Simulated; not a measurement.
Problem. All-electron atom: Pu II in [Rn] 5f6 7s1 (the NIST ground configuration). All-electron calculation, non-relativistic Kohn-Sham, Slater X-alpha with alpha = 0.752, spin-polarised, spherical densities, point nucleus; open shells are filled with parallel spins first (spin-orbit coupling, left out, can overturn this in heavy ions); relativity is left out, which matters for an element this heavy. Program: a radial shooting solver on a logarithmic mesh with Libxc functionals. Some entries of the table are withheld. Estimate them.

orbital  occ.  eigenvalue (hartree)  <r^2> (bohr^2)  r(max) (bohr)
1s up       1             -3862.127       0.0003456        0.01068
1s down     1             -3862.127       0.0003456        0.01068
2s up       1             -673.4434        0.005295        0.05775
2s down     1             -673.4398        0.005295        0.05775
2p up       3             -652.3561        0.003883        0.04466
2p down     3             -652.3541        0.003883        0.04466
3s up       1             -171.0827         0.03179         0.1559
3s down     1             -171.0474         0.03179         0.1559
3p up       3             -160.6539         0.02895         0.1459
3p down     3             -160.6211         0.02895         0.1459
3d up       5             -141.0829         0.02184         0.1135
3d down     5             -141.0578         0.02184         0.1135
4s up       1             -43.68069          0.1419         0.3389
4s down     1             -43.66054          0.1418         0.3389
4p up       3             -38.82051          0.1420         0.3352
4p down     3             -38.79952          0.1419         0.3352
4d up       5             -29.72295          0.1400         0.3221
4d down     5             -29.69955          0.1399         0.3222
4f up       7             -17.07114          0.1300         0.2717
4f down     7             -17.03912          0.1298         0.2718
5s up       1              -9.63451          0.5944         0.6931
5s down     1              -9.49535          0.5909         0.6916
5p up       3              -7.72675          0.6467         0.7131
5p down     3              -7.58064          0.6426         0.7112
5d up       5              -4.37646          0.8028         0.7635
5d down     5              -4.21668          0.7979         0.7607
6s up       1              -1.54721           2.993          1.487
6s down     1              -1.42356           3.104          1.503
6p up       3              -1.01863           3.844            (1)
6p down     3              -0.91530           4.018            (2)
5f up       6              -0.58893             (3)         0.9366
5f down     0              -0.42920             (4)         0.9333
7s up       1              -0.29423           20.25            (5)
7s down     0              -0.21543           21.34            (6)

Solution. 
(1) 6p up r(max) (bohr): 1.631
(2) 6p down r(max) (bohr): 1.659
(3) 5f up <r^2> (bohr^2): 1.805
(4) 5f down <r^2> (bohr^2): 1.956
(5) 7s up r(max) (bohr): 3.817
(6) 7s down r(max) (bohr): 3.780

Time and hardware: the run behind this needed 0.43 s on one thread (processor not recorded).
